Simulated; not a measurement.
Intended: BeF, doublet, at a GFN2-xTB geometry (such geometries of metal compounds can be far from the true shape) (the spin is typed, not shown lowest), SVWN5/def2-SVP.

Input for the program:
Input:
```yaml
crystal:
  periodic: [false, false, false]
  atoms:
    - {symbol: Be, position_ang: [-0.00000000, -0.00000000, -0.96726424]}
    - {symbol: F, position_ang: [0.00000000, 0.00000000, -0.54811640]}
basis:
  gaussian:
    orbitals: def2-SVP
hamiltonian:
  xc: {name: SVWN5}
magnetization: {spin_polarized: true, initial_magnetization: 1}
```

Output, abridged:

```
Functional definition: SVWN5
258 factors; integrals over basis functions are off by at most 1.1e-4 eV
mean field evaluation 1: about -2885.3046 eV, gradient 2.3e1 eV
mean field evaluation 2: about -2887.5243 eV, gradient 8.3e0 eV
mean field evaluation 4: about -2887.8256 eV, gradient 2.8e-1 eV
mean field evaluation 8: about -2887.7784 eV, gradient 1.9e-2 eV
mean field evaluation 16: about -2886.6002 eV, gradient 1.1e0 eV
mean field -2887.77843999 eV, -106.1239002633 hartree, gradient 1.9e-5 eV, S^2 0.750028; 2 other end points of the search recorded, 0 dependent functions left out
reference -2887.77846199 eV, -106.1239010715 hartree; 7, 6 occupied and 16, 17 virtual orbitals, 258 factors
Total energy: -2887.77846199 eV, -106.1239010715 hartree
```

**Question.** Why isn't this the intended calculation, and what should change?

**Answer.** Two atoms were placed far too close. The run ends without an error, but with the wrong result: -106.12390 Eh against -113.65815 Eh for the correct input (7.53 Eh). Mend: move them back to a bonding distance.
Input:
```diff
-    - {symbol: F, position_ang: [0.00000000, 0.00000000, -0.54811640]}
+    - {symbol: F, position_ang: [0.00000000, 0.00000000, 0.42989522]}
 basis:
```
